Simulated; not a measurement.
Relaxation of C₂H₇NOSi (12 atoms, charge 0, multiplicity 1), to a largest force component of 0.02 eV/Å in at most 40 steps.

Method: RKS revPBE-D4/STO-3G.

```xyz
12
Properties=species:S:1:pos:R:3:forces:R:3
C -1.600 0.546 0.433 -6.82 6.21 -2.86
C -0.647 -0.225 0.747 4.78 -2.60 -0.52
O -0.819 -0.976 1.869 -1.09 -0.62 3.55
N 0.608 -0.417 0.082 -2.72 -1.40 0.97
Si 1.253 0.256 -1.295 1.62 2.05 -2.06
H -2.532 0.661 1.048 0.78 -0.59 -0.45
H -1.606 1.220 -0.458 0.41 -0.32 0.63
H -0.256 -1.778 1.696 1.24 -1.69 -0.22
H 1.265 -0.690 0.776 2.08 -0.90 1.81
H 1.761 1.603 -0.878 -0.11 -0.45 -0.75
H 0.247 0.347 -2.351 0.14 0.01 0.03
H 2.404 -0.603 -1.635 -0.30 0.30 -0.13
```

Problem. Where does it end, and by what steps?

Solution. It converged. Limits of this set-up: minimal basis. After 10 steps the energy has fallen by 1.118 eV; H7 moved furthest, 0.51 Å.

| step | energy less start (eV) | largest force component (eV/Å) | accepted |
| --- | --- | --- | --- |
| 0 | 0.0000 | 6.822 | yes |
| 1 | -0.9275 | 1.447 | yes |
| 2 | -1.0417 | 0.571 | yes |
| 3 | -1.0521 | 0.711 | yes |
| 4 | -1.0980 | 0.301 | yes |
| 5 | -1.1092 | 0.193 | yes |
| 6 | -1.1154 | 0.191 | yes |
| 7 | -1.1171 | 0.069 | yes |
| 8 | -1.1177 | 0.030 | yes |
| 9 | -1.1178 | 0.021 | yes |
| 10 | -1.1178 | 0.008 | yes |

```xyz
12
Properties=species:S:1:pos:R:3
C -1.479 0.707 0.404
C -0.625 -0.280 0.799
O -0.993 -1.159 1.870
N 0.648 -0.623 0.180
Si 1.162 0.256 -1.292
H -2.487 0.776 0.832
H -1.180 1.468 -0.328
H -0.316 -1.935 1.721
H 1.405 -0.668 0.919
H 1.319 1.697 -1.088
H 0.168 0.017 -2.327
H 2.454 -0.311 -1.658
```

Run time: 24 s on 1 thread of Arm Neoverse V1, with other jobs on the host, peak memory 0.13 GiB.
